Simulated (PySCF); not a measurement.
# BAt at MN15

Level: MN15. B def2-TZVPP, At def2-TZVPP with ECP60; scalar-relativistic core potentials (PySCF 2.14).

For BAt, the state is ¹Σ⁺ (singlet), closed shell. The bond length is 2.219 Å. The harmonic wavenumber is 537 cm⁻¹, the force constant is 1.78 mdyn/Å and the rotational constant Be is 0.3274 cm⁻¹. The anharmonicity ωexe is 2.46 cm⁻¹, the vibration–rotation constant αe is 0.00234 cm⁻¹ and the well depth De to B + At is 80.0 kcal/mol. The dissociation energy D0 is 79.2 kcal/mol and the HOMO–LUMO gap is 5.90 eV. The bond order (Mayer) is 1.54. The dipole moment (positive dipole means B(−)At(+)) is 1.29 D.

Spin–orbit coupling is left out, which matters for elements this heavy, above all for dissociation energies.
